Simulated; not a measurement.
Molecular dynamics of F$_{3}$GeH$_{3}$O

Input file:

```yaml
crystal:
  periodic: [false, false, false]
  atoms:
    - { symbol: Ge, position_ang: [0.121624, -0.107276, 0.020106] }
    - { symbol: O, position_ang: [-0.013808, -0.129872, 1.948793] }
    - { symbol: H, position_ang: [-0.899434, -0.104419, 2.333564] }
    - { symbol: F, position_ang: [1.677966, 0.244995, -0.625893] }
    - { symbol: H, position_ang: [-0.638869, 1.208998, -0.183197] }
    - { symbol: F, position_ang: [-0.869238, -1.232135, -0.836443] }
    - { symbol: F, position_ang: [0.981479, -1.720727, 0.843482] }
    - { symbol: H, position_ang: [0.514479, -1.160265, 1.765789] }
basis:
  gaussian: { orbitals: def2-SVP }
hamiltonian:
  xc: pbe0
  dispersion: d4
md:
  timestep: 0.5
  n_steps: 200
  ensemble: nve
  temperature: 300.0
  initial_velocities: maxwell_boltzmann
  seed: 4664
```

Launched with:

```bash
$ dft run input.yaml --threads 2 --pin off --max-ram 3072MiB --backend cpu --events-out ev --progress --plain --runs-dir out
```

It starts at the highest image of a converged band, a first-order saddle point between two minima.

Output, in part (step lines, the closing report, with atoms numbered from 0):

```
md step     0: t =     0.00 fs  T =   300.0 K  F+E_penalty+E_count = -66734.70093133 eV  E_kin = 0.232668 eV  conserved = -66734.46826333 eV  (26 SCF iters)
md step     1: t =     0.50 fs  T =   295.4 K  F+E_penalty+E_count = -66734.69729698 eV  E_kin = 0.229087 eV  conserved = -66734.46821025 eV  (31 SCF iters)
md step     2: t =     1.00 fs  T =   283.7 K  F+E_penalty+E_count = -66734.68802904 eV  E_kin = 0.219995 eV  conserved = -66734.46803440 eV  (31 SCF iters)
md step     3: t =     1.50 fs  T =   268.3 K  F+E_penalty+E_count = -66734.67590244 eV  E_kin = 0.208082 eV  conserved = -66734.46782053 eV  (30 SCF iters)
md step     4: t =     2.00 fs  T =   253.4 K  F+E_penalty+E_count = -66734.66423958 eV  E_kin = 0.196556 eV  conserved = -66734.46768375 eV  (30 SCF iters)
md step     5: t =     2.50 fs  T =   241.7 K  F+E_penalty+E_count = -66734.65517184 eV  E_kin = 0.187483 eV  conserved = -66734.46768916 eV  (30 SCF iters)
md step     6: t =     3.00 fs  T =   233.2 K  F+E_penalty+E_count = -66734.64866617 eV  E_kin = 0.180863 eV  conserved = -66734.46780269 eV  (31 SCF iters)
md step     7: t =     3.50 fs  T =   225.8 K  F+E_penalty+E_count = -66734.64302090 eV  E_kin = 0.175096 eV  conserved = -66734.46792480 eV  (31 SCF iters)
[... lines left out ...]
Total energy: -66734.93926716 eV, -2452.4637835017 hartree
Atom 0 at    -0.040889     0.165926    -0.057037 Å, force     0.199947    -0.711263    -0.414080 eV/Å
Atom 1 at    -0.134850    -0.221117     1.648508 Å, force     1.144057     0.651383     1.149889 eV/Å
Atom 2 at     0.522240     0.316583     2.164865 Å, force    -0.896776    -0.766896    -0.500679 eV/Å
Atom 3 at     1.646028     0.016388    -0.431322 Å, force    -0.565932     0.492026    -0.160293 eV/Å
Atom 4 at    -0.727520     1.480072    -0.460392 Å, force     0.277464    -0.267209    -0.110566 eV/Å
Atom 5 at    -0.802587    -1.248021    -0.687680 Å, force     0.038685     0.498569    -0.180237 eV/Å
Atom 6 at     1.581819    -2.443233     1.090212 Å, force    -2.246927     1.743025     0.987501 eV/Å
Atom 7 at     0.843047    -1.863610     1.414964 Å, force     2.049482    -1.639635    -0.771536 eV/Å
Dipole moment:    -0.347056     1.038527     0.208069 e Å
```

The steps, from the saved trajectory:

```tsv
time (fs)	T (K)	potential energy less start (eV)	conserved less start (meV/atom)
0	300	0.000	0.00
3	233	0.052	0.06
6	176	0.097	0.08
9	159	0.109	0.03
12	134	0.129	0.07
15	225	0.059	0.05
18	209	0.070	0.00
21	313	-0.011	-0.11
24	238	0.049	0.08
27	262	0.030	0.07
30	314	-0.012	-0.08
33	422	-0.096	-0.20
36	340	-0.030	0.14
39	575	-0.214	-0.14
42	462	-0.123	0.28
45	583	-0.219	0.00
48	571	-0.210	0.01
51	478	-0.136	0.36
54	628	-0.255	-0.07
57	629	-0.256	-0.04
60	546	-0.187	0.39
63	641	-0.264	0.04
66	733	-0.338	-0.24
69	632	-0.257	0.05
72	582	-0.218	0.14
75	756	-0.357	-0.38
78	708	-0.319	-0.26
81	576	-0.213	0.15
84	774	-0.371	-0.42
87	706	-0.318	-0.33
90	526	-0.174	0.17
93	687	-0.303	-0.43
96	693	-0.308	-0.42
99	522	-0.170	0.18
```

All steps were run. The conserved energy stayed within 0.47 meV per atom of its start (net change 0.04 meV per atom), so the integration is sound. The kinetic energy rose, since the run started high on the potential surface and went downhill. It ends in pieces (F2GeH2O + FH), so much of that is their flight and rotation, not heat. A run of 0.1 ps of so small a system gives no equilibrium averages. The orbitals stay closed-shell, which can raise the energy where a bond breaks towards radicals; this wasn't checked here.

Between its relaxed ends the band would form Ge1–F7, O2–H8 and break Ge1–O2, F7–H8. These pairs go: Ge1–F7 2.01 → 3.28 Å, O2–H8 1.17 → 1.93 Å, Ge1–O2 1.93 → 1.75 Å, F7–H8 1.18 → 0.99 Å. In the last frame they stand as before the step (other bonds may differ from the relaxed reactants and products). It ends as F2GeH2O + FH. Pairs count as bonded within 1.25 times the sum of covalent radii (0.12 Å more for H–H).

Last frame:

```xyz
8
Properties=species:S:1:pos:R:3
Ge -0.041 0.166 -0.057
O -0.135 -0.221 1.649
H 0.522 0.317 2.165
F 1.646 0.016 -0.431
H -0.728 1.480 -0.460
F -0.803 -1.248 -0.688
F 1.582 -2.443 1.090
H 0.843 -1.864 1.415
```

Run time: 8.9 min on 2 threads of Arm Neoverse V1, with other jobs on the host, peak memory 0.24 GiB.
